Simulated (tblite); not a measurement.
Species: C6H11FSSi.
SMILES with atom numbers: `[CH2:1]=[C:2]([CH3:3])/[CH:4]=[C:5](\[SiH2:6][F:7])[S:8][CH3:9]` (hydrogens: H10, H11 on C1; H12, H13, H14 on C3; H15 on C4; H16, H17 on Si6; H18, H19, H20 on C9)

Computed with GFN2-xTB (tblite), gas phase: L-BFGS steps from a force-field or distance-geometry start until the largest atomic force falls under 0.01 eV/Å.

Step 43: E = -766.5453 eV
```
atom  x, y, z in Å  |  force x, y, z in eV/Å
C1     -1.8936   -1.5728   -1.2962   -0.007  -0.023  -0.011
C2     -1.3807   -0.5159   -0.6570   -0.065  -0.018  -0.010
C3     -2.2926    0.5158   -0.0665    0.027   0.013   0.011
C4      0.0613   -0.4043   -0.5540   -0.063   0.003   0.010
C5      0.8150    0.5314    0.0439   -0.032   0.021  -0.021
Si6     0.3852    2.1529    0.9210    0.002  -0.001   0.013
F7     -0.3380    1.8348    2.3287   -0.028  -0.035   0.002
S8      2.5805    0.3944    0.0566    0.147  -0.033   0.000
C9      2.9845   -1.2195   -0.6811   -0.017  -0.008  -0.017
H10    -2.9553   -1.7155   -1.3976   -0.016   0.020   0.007
H11    -1.2763   -2.3345   -1.7417    0.034  -0.002   0.000
H12    -2.0433    0.7044    0.9740   -0.004  -0.016   0.010
H13    -3.3279    0.1830   -0.1182    0.058  -0.007  -0.018
H14    -2.2068    1.4527   -0.6141   -0.007  -0.008  -0.008
H15     0.5655   -1.2366   -1.0328   -0.035   0.012   0.034
H16     1.6149    2.8200    1.3115   -0.008   0.018  -0.016
H17    -0.5525    2.9889    0.1873    0.039   0.009  -0.002
H18     2.4775   -2.0147   -0.1401    0.023   0.028  -0.006
H19     2.7166   -1.2253   -1.7344    0.005  -0.015   0.006
H20     4.0610   -1.3284   -0.5763   -0.054   0.041   0.016
```

Step 44: E = -766.5465 eV
```
atom  x, y, z in Å  |  force x, y, z in eV/Å
C1     -1.8925   -1.5727   -1.2972   -0.009  -0.033  -0.007
C2     -1.3805   -0.5159   -0.6581   -0.034  -0.014  -0.010
C3     -2.2897    0.5143   -0.0654   -0.006   0.031   0.015
C4      0.0608   -0.4024   -0.5570   -0.025   0.005   0.017
C5      0.8147    0.5333    0.0406   -0.005   0.024  -0.012
Si6     0.3868    2.1522    0.9219   -0.013   0.014   0.018
F7     -0.3497    1.8342    2.3230   -0.023  -0.036  -0.004
S8      2.5819    0.3966    0.0477    0.096  -0.002   0.004
C9      2.9801   -1.2207   -0.6812   -0.005  -0.027  -0.019
H10    -2.9536   -1.7182   -1.3961   -0.030   0.019   0.000
H11    -1.2731   -2.3323   -1.7418    0.038  -0.020  -0.013
H12    -2.0454    0.6963    0.9765    0.008  -0.015   0.037
H13    -3.3246    0.1853   -0.1238    0.014  -0.022  -0.014
H14    -2.2014    1.4542   -0.6056    0.008   0.017  -0.027
H15     0.5670   -1.2329   -1.0361   -0.041   0.001   0.026
H16     1.6129    2.8177    1.3259   -0.002   0.010  -0.018
H17    -0.5412    2.9931    0.1814    0.035   0.011  -0.002
H18     2.4874   -2.0124   -0.1209    0.025   0.036  -0.032
H19     2.6962   -1.2400   -1.7310    0.019  -0.017   0.039
H20     4.0588   -1.3189   -0.5897   -0.050   0.020   0.001
```

Step 45: E = -766.5470 eV
```
atom  x, y, z in Å  |  force x, y, z in eV/Å
C1     -1.8929   -1.5724   -1.2976   -0.006  -0.029   0.001
C2     -1.3823   -0.5154   -0.6584    0.002  -0.005  -0.003
C3     -2.2895    0.5151   -0.0652   -0.016   0.022   0.010
C4      0.0588   -0.4017   -0.5566    0.012   0.012   0.023
C5      0.8147    0.5337    0.0393    0.026   0.025  -0.001
Si6     0.3881    2.1516    0.9230   -0.017   0.006  -0.003
F7     -0.3498    1.8309    2.3221   -0.031  -0.038   0.007
S8      2.5845    0.3946    0.0455    0.019   0.031   0.009
C9      2.9795   -1.2223   -0.6828    0.005   0.027   0.015
H10    -2.9538   -1.7185   -1.3958   -0.033   0.011  -0.007
H11    -1.2706   -2.3304   -1.7406    0.027  -0.028  -0.019
H12    -2.0468    0.6958    0.9766    0.018  -0.011   0.055
H13    -3.3229    0.1858   -0.1253   -0.034  -0.032  -0.010
H14    -2.2025    1.4548   -0.6043    0.020   0.040  -0.039
H15     0.5654   -1.2327   -1.0336   -0.037  -0.011   0.015
H16     1.6090    2.8231    1.3293    0.020   0.008  -0.014
H17    -0.5377    2.9908    0.1788    0.022   0.019  -0.004
H18     2.4912   -2.0117   -0.1209   -0.024  -0.032   0.011
H19     2.6964   -1.2440   -1.7301   -0.008  -0.015  -0.042
H20     4.0562   -1.3164   -0.5904    0.036   0.000  -0.004
```

Q: Estimate the geometry and energy of step 46. (The exact step hangs on the optimiser's Hessian estimate; all steps are aligned on step 45, rigid shifts and turns removed.)

A: E = -766.5475 eV, largest force 0.041 eV/Å
```
atom  x, y, z in Å  |  force x, y, z in eV/Å
C1     -1.8920   -1.5739   -1.2982   -0.003  -0.015   0.005
C2     -1.3821   -0.5162   -0.6593    0.018   0.003   0.003
C3     -2.2879    0.5143   -0.0639   -0.022   0.017   0.007
C4      0.0592   -0.4000   -0.5586    0.024   0.014   0.024
C5      0.8151    0.5361    0.0369    0.036   0.017   0.001
Si6     0.3876    2.1522    0.9235   -0.010   0.009   0.012
F7     -0.3601    1.8319    2.3185   -0.017  -0.032  -0.014
S8      2.5872    0.3982    0.0403   -0.033   0.024  -0.002
C9      2.9768   -1.2225   -0.6817    0.008  -0.004  -0.002
H10    -2.9534   -1.7196   -1.3949   -0.020   0.004  -0.010
H11    -1.2686   -2.3311   -1.7422    0.012  -0.018  -0.013
H12    -2.0474    0.6889    0.9802    0.009  -0.011   0.027
H13    -3.3219    0.1868   -0.1290   -0.028  -0.020  -0.005
H14    -2.1967    1.4562   -0.5998    0.016   0.023  -0.021
H15     0.5662   -1.2296   -1.0376   -0.035  -0.013   0.018
H16     1.6107    2.8168    1.3379    0.001   0.003  -0.016
H17    -0.5312    2.9964    0.1753    0.027   0.015   0.002
H18     2.4970   -2.0097   -0.1059    0.005   0.010  -0.028
H19     2.6803   -1.2534   -1.7271    0.015  -0.014   0.023
H20     4.0560   -1.3111   -0.6014   -0.002  -0.010  -0.010
```

The energy changes by -0.0005 eV. The first-order estimate −F·Δx gives -0.0009 eV and the mean of the old and new forces, exact on a quadratic surface, -0.0005 eV. The step makes an angle of 82° with the force vector and moves no atom by more than 0.019 Å.

The cost below is that of the whole relaxation. The run took 1.6 s wall on an Arm Neoverse N1 with one thread, no GPU, shared host with 64 logical CPUs at a one-minute load of 53.
